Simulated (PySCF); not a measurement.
C4H4F2O2.

```xyz
12

C      2.9620    -0.3945     0.0000
C      1.6935    -0.0094     0.0000
O      0.8067     0.2651    -1.0189
C     -0.1398     0.5661     0.0000
C     -1.3354    -0.3723     0.0000
F     -2.0802    -0.1149    -1.0995
F     -2.0802    -0.1149     1.0995
O      0.8067     0.2651     1.0189
H      3.4773    -0.5507     0.9464
H      3.4773    -0.5507    -0.9464
H     -0.4737     1.6195     0.0000
H     -1.0273    -1.4318     0.0000
```

Coordinates come from a B3LYP-D3(BJ)/def2-SVP optimisation. The structure was generated by enumeration, and PubChem lists no compound with its InChIKey, so it may never have been made. One conformer was computed; it need not be the lowest.

Computed with PBE/pcSseg-1 (PySCF). Non-relativistic, no solvent.

Q: Give the absolute GIAO shielding of each atom: isotropic value and principal components (ppm). (An estimate is asked for; the answer gives what the named calculation found.)

A: 
| atom | σ(iso) | σ11 | σ22 | σ33 | span |
|---|---|---|---|---|---|
| C1 | 123.8 | 56.0 | 154.6 | 160.9 | 104.9 |
| C2 | 5.3 | -82.9 | 47.9 | 50.9 | 133.8 |
| O3 | 149.5 | 100.3 | 138.7 | 209.5 | 109.2 |
| C4 | 72.9 | 62.2 | 70.0 | 86.5 | 24.3 |
| C5 | 58.1 | 38.1 | 66.7 | 69.4 | 31.3 |
| F6 | 302.8 | 204.9 | 321.7 | 381.7 | 176.8 |
| F7 | 302.8 | 204.9 | 321.7 | 381.7 | 176.8 |
| O8 | 149.5 | 100.3 | 138.7 | 209.5 | 109.2 |
| H9 | 27.7 | 25.7 | 25.8 | 31.5 | 5.8 |
| H10 | 27.7 | 25.7 | 25.8 | 31.5 | 5.8 |
| H11 | 25.6 | 23.7 | 25.6 | 27.5 | 3.7 |
| H12 | 25.4 | 23.9 | 24.8 | 27.4 | 3.5 |
